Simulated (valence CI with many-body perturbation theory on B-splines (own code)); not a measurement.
## Forbidden lines of Fr LXXII

Computed by configuration interaction combined with many-body perturbation theory (CI+MBPT): six valence electrons over a frozen Dirac-Fock core [Ne], a basis of 9 s, 9 p, 8 d, 6 f, 3 g, 1 h functions for each j, with the one-electron correlation potential Σ1, the two-electron term Σ2, the three-electron term Σ3, Breit, model QED; selected CI, second order for the rest, scaled by the run's own slope (own B-spline code, finite nucleus).

The last digits are not significant, and no measured levels were compared; by estimate large intervals hold to a few tenths of a per cent, small ones and those within an open d or f shell to about a per cent. Among the levels kept, up to 1200 cm⁻¹ of a level comes from second order outside the variational space, and about a tenth of that is noise between levels of different J, which matters for small intervals.

Lines 1 to 37 of 37 in falling wavelength, among levels below 94.191 Ry, chosen from the decays that carry over 1 % of a level's rate. Wavelengths and rates use the calculated energies. Electric multipoles are in the length gauge with retardation, E1 and E2 with the static RPA response of the core. M1 uses the relativistic operator with retardation. S is in atomic units (e²a₀⁴ for E2 and M2, e²a₀⁶ for E3), for M1 in squared Bohr magnetons. Weak lines are less certain than strong ones. Lines between different terms over intervals too small for the method are left out, as are lines whose strength nearly cancels. The highest levels of a list are the least certain.

Levels are named by their leading jj configuration (3d3/2^4 stands for four electrons in 3d with j = 3/2), which in mixed levels can hold well under half, so a name can repeat and another be missing. Letters in brackets count levels of one name in rising energy.

```tsv
λ vac (nm)	Upper	Lower	Type	A (s⁻¹)	S (a.u.)
6419	(3s^2 3p1/2^2 3p3/2 3d3/2) J=0	(3s^2 3p1/2^2 3p3/2 3d3/2) J=1	M1	1.23e-01	1.21e+00
109.8	(3s^2 3p1/2^2 3p3/2 3d3/2) J=0	(3s^2 3p1/2^2 3p3/2 3d3/2) J=2	E2	2.88e-01	4.11e-04
50.62	(3s^2 3p1/2^2 3p3/2^2) J=0	(3s^2 3p1/2^2 3p3/2^2) J=2	E2	1.97e+01	5.85e-04
7.587	(3s^2 3p1/2^2 3p3/2 3d5/2) J=4	(3s^2 3p1/2^2 3p3/2 3d3/2) J=3	M1	2.56e+07	3.74e+00
7.291	(3s^2 3p1/2 3p3/2^2 3d5/2) J=5	(3s^2 3p1/2 3p3/2^2 3d3/2) J=4	M1	2.74e+07	4.33e+00
4.117	(3s^2 3p1/2^2 3p3/2 3d3/2) J=0	(3s^2 3p1/2^2 3p3/2^2) J=2	M2	2.52e+00	2.66e-10
1.721	(3s^2 3p1/2 3p3/2^2 3d5/2) J=4 [a]	(3s^2 3p1/2^2 3p3/2 3d5/2) J=3	M1	1.18e+09	2.00e+00
1.720	(3s^2 3p1/2 3p3/2^2 3d5/2) J=3 [a]	(3s^2 3p1/2^2 3p3/2 3d5/2) J=3	M1	5.02e+08	6.63e-01
1.685	(3s^2 3p1/2 3p3/2^2 3d5/2) J=4 [b]	(3s^2 3p1/2^2 3p3/2 3d5/2) J=3	M1	2.97e+08	4.74e-01
1.677	(3s^2 3p1/2 3p3/2^2 3d5/2) J=5	(3s^2 3p1/2^2 3p3/2 3d5/2) J=3	E2	4.70e+07	6.13e-04
1.670	(3s^2 3p1/2 3p3/2^2 3d5/2) J=3 [a]	(3s^2 3p1/2^2 3p3/2 3d5/2) J=2	M1	1.93e+09	2.34e+00
1.663	(3s^2 3p1/2 3p3/2^3) J=1	(3s^2 3p1/2^2 3p3/2^2) J=0	M1	1.28e+09	6.55e-01
1.661	(3s^2 3p1/2 3p3/2^2 3d3/2) J=2 [a]	(3s^2 3p1/2^2 3p3/2 3d3/2) J=3	M1	4.78e+08	4.06e-01
1.661	(3s^2 3p1/2 3p3/2^2 3d3/2) J=2 [a]	(3s^2 3p1/2^2 3p3/2 3d3/2) J=1	M1	5.40e+08	4.59e-01
1.657	(3s^2 3p1/2 3p3/2^2 3d5/2) J=2 [a]	(3s^2 3p1/2^2 3p3/2 3d5/2) J=1	M1	2.18e+09	1.84e+00
1.657	(3s^2 3p1/2 3p3/2^2 3d3/2) J=0	(3s^2 3p1/2^2 3p3/2 3d3/2) J=1	M1	3.89e+09	6.56e-01
1.647	(3s^2 3p1/2 3p3/2^2 3d5/2) J=4 [a]	(3s^2 3p1/2^2 3p3/2 3d5/2) J=4	M1	2.70e+09	4.02e+00
1.647	(3s^2 3p1/2 3p3/2^2 3d5/2) J=3 [a]	(3s^2 3p1/2^2 3p3/2 3d5/2) J=4	M1	9.32e+08	1.08e+00
1.640	(3s^2 3p1/2 3p3/2^2 3d3/2) J=3 [a]	(3s^2 3p1/2^2 3p3/2 3d3/2) J=3	M1	2.37e+09	2.71e+00
1.639	(3s^2 3p1/2 3p3/2^2 3d5/2) J=3 [b]	(3s^2 3p1/2^2 3p3/2 3d5/2) J=1	E2	6.05e+07	4.48e-04
1.637	(3s^2 3p1/2 3p3/2^2 3d3/2) J=2 [a]	(3s^2 3p1/2^2 3p3/2 3d3/2) J=2	M1	2.11e+09	1.71e+00
1.637	(3s^2 3p1/2 3p3/2^2 3d5/2) J=4 [b]	(3s^2 3p1/2^2 3p3/2 3d5/2) J=2	E2	7.26e+07	6.85e-04
1.622	(3s^2 3p1/2 3p3/2^2 3d3/2) J=4	(3s^2 3p1/2^2 3p3/2 3d3/2) J=3	M1	6.56e+08	9.34e-01
1.622	(3s^2 3p1/2 3p3/2^2 3d3/2) J=4	(3s^2 3p1/2^2 3p3/2 3d3/2) J=3	E2	1.18e+08	1.06e-03
1.615	(3s^2 3p1/2 3p3/2^2 3d5/2) J=4 [b]	(3s^2 3p1/2^2 3p3/2 3d5/2) J=4	M1	4.46e+08	6.26e-01
1.615	(3s^2 3p1/2 3p3/2^2 3d5/2) J=4 [b]	(3s^2 3p1/2^2 3p3/2 3d5/2) J=4	E2	7.28e+07	6.43e-04
1.610	(3s^2 3p1/2 3p3/2^3) J=1	(3s^2 3p1/2^2 3p3/2^2) J=2	M1	3.45e+09	1.60e+00
1.610	(3s^2 3p1/2 3p3/2^3) J=1	(3s^2 3p1/2^2 3p3/2^2) J=2	E2	1.24e+08	3.59e-04
1.609	(3s^2 3p1/2 3p3/2^2 3d5/2) J=3 [b]	(3s^2 3p1/2^2 3p3/2 3d5/2) J=3	M1	5.05e+07	5.46e-02
1.608	(3s^2 3p1/2 3p3/2^2 3d5/2) J=5	(3s^2 3p1/2^2 3p3/2 3d5/2) J=4	M1	6.73e+08	1.14e+00
1.608	(3s^2 3p1/2 3p3/2^2 3d5/2) J=5	(3s^2 3p1/2^2 3p3/2 3d5/2) J=4	E2	1.08e+08	1.14e-03
1.598	(3s^2 3p1/2 3p3/2^2 3d3/2) J=4	(3s^2 3p1/2^2 3p3/2 3d3/2) J=2	E2	5.29e+07	4.44e-04
1.587	(3s^2 3p1/2 3p3/2^3) J=2	(3s^2 3p1/2^2 3p3/2^2) J=2	M1	2.09e+09	1.55e+00
1.587	(3s^2 3p1/2 3p3/2^3) J=2	(3s^2 3p1/2^2 3p3/2^2) J=2	E2	1.80e+08	8.10e-04
1.564	(3s^2 3p1/2 3p3/2^2 3d5/2) J=3 [b]	(3s^2 3p1/2^2 3p3/2 3d5/2) J=2	M1	1.38e+08	1.37e-01
1.544	(3s^2 3p1/2 3p3/2^2 3d5/2) J=3 [b]	(3s^2 3p1/2^2 3p3/2 3d5/2) J=4	M1	1.81e+09	1.73e+00
1.544	(3s^2 3p1/2 3p3/2^2 3d5/2) J=3 [b]	(3s^2 3p1/2^2 3p3/2 3d5/2) J=4	E2	4.80e+07	2.64e-04
```

Time and hardware: the run behind this needed 6.7 min on one thread of Intel Xeon at 2.3 GHz. The host was shared with other jobs.
